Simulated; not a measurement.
The numbers below are computed, except where a source is named.
Problem. The mean radii <r> (bohr) of the occupied orbitals of an atom or ion are listed with their occupations. Code: a radial shooting solver on a logarithmic mesh with Libxc functionals. Model: Dirac Kohn-Sham, exchange-only LDA, spin-unpolarised, spherical densities, finite nucleus; Fermi nuclear charge, rms radius of each element as measured or else 0.836 A^(1/3) + 0.57 fm.

orbital  occ.      <r>
1s1/2       2  0.01481
2s1/2       2  0.06152
2p1/2       2  0.05013
2p3/2       4  0.05968
3s1/2       2   0.1600
3p1/2       2   0.1507
3p3/2       4   0.1680
3d3/2       4   0.1453
3d5/2       6   0.1505
4s1/2       2   0.3503
4p1/2       2   0.3497
4p3/2       4   0.3853
4d3/2       4   0.3852
4d5/2       6   0.3962
4f5/2       6   0.3945
4f7/2       8   0.4002
5s1/2       2   0.7500
5p1/2       2   0.7879
5p3/2       4   0.8705
5d3/2       4    1.010
5d5/2       6    1.041
6p1/2       2    1.903
6p3/2       4    2.112

Name the element and its charge. Open shells, if any, are shared by 2j + 1.

Solution. Z = 87, francium, charge +3: Fr3+ in [Xe] 4f14 5d10 6p6. The 1s radius gives Z: for a bare nucleus <r> = (2 gamma + 1)/(2Z) with gamma = sqrt(1 - (Z/c)^2), 0.01463 bohr for Z = 87, and screening makes it slightly larger (0.01481 here). The occupations add up to 84, and the charge is Z minus that.

Cost: the calculation behind this took 0.17 s on one thread (processor not recorded).
